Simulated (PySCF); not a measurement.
C3H8OSi2, SMILES O[Si@@H]1CC=C[SiH2]1. Atoms are numbered in the order given.

```xyz
14

O     -2.2947    -0.4329     0.3694
Si    -0.9299    -0.3223    -0.6024
C      0.4243    -1.5867    -0.1305
C      1.5569    -0.9093     0.6117
C      1.7227     0.4275     0.6943
Si     0.4453     1.5281    -0.1463
H     -2.2345    -0.0306     1.2434
H     -1.4195    -0.5435    -1.9879
H     -0.0032    -2.4094     0.4707
H      0.8165    -2.0706    -1.0455
H      2.2888    -1.5731     1.0938
H      2.5899     0.8135     1.2425
H     -0.1208     2.5522     0.7862
H      1.0009     2.2534    -1.3294
```

Coordinates come from a B3LYP-D3(BJ)/def2-SVP optimisation. The structure was generated by enumeration; whether it is a known compound was not checked. Other conformers were not sampled.

Two levels are set side by side: PBE/pcSseg-1 (PySCF) and PBE0/pcSseg-1 (PySCF). GIAO shifts against H2O (¹⁷O), TMS (²⁹Si), TMS (¹H), TMS (¹³C) at the same level; non-relativistic, no solvent, atoms listed together averaged. Differences are taken from unrounded values.

```csv
quantity,PBE0
δ(¹⁷O) of O1 (ppm),22.0
δ(²⁹Si) of Si2 (ppm),12.1
δ(¹³C) of C3 (ppm),31.1
δ(¹³C) of C4 (ppm),165.4
δ(¹³C) of C5 (ppm),135.4
δ(²⁹Si) of Si6 (ppm),-78.4
δ(¹H) of H7 (ppm),0.91
δ(¹H) of H8 (ppm),5.59
δ(¹H) of H11 (ppm),7.42
δ(¹H) of H12 (ppm),6.64
"δ(¹H) of H13, H14 (ppm)",4.24
```

Task: What does PBE give, and how far is it from PBE0? (Estimate from the structure and the level; the computed values follow.)

Result: 
| quantity | PBE | PBE minus PBE0 |
|---|---|---|
| δ(¹⁷O) of O1 (ppm) | 32.2 | 10.2 |
| δ(²⁹Si) of Si2 (ppm) | 13.8 | 1.7 |
| δ(¹³C) of C3 (ppm) | 34.5 | 3.3 |
| δ(¹³C) of C4 (ppm) | 163.1 | -2.3 |
| δ(¹³C) of C5 (ppm) | 133.9 | -1.5 |
| δ(²⁹Si) of Si6 (ppm) | -82.6 | -4.3 |
| δ(¹H) of H7 (ppm) | 0.77 | -0.14 |
| δ(¹H) of H8 (ppm) | 5.79 | 0.20 |
| δ(¹H) of H11 (ppm) | 7.43 | 0.00 |
| δ(¹H) of H12 (ppm) | 6.62 | -0.02 |
| δ(¹H) of H13, H14 (ppm) | 4.33 | 0.09 |

Rough cost on one machine, each run with all the roots and properties that it gave: PBE0 against PBE within a factor of 2.
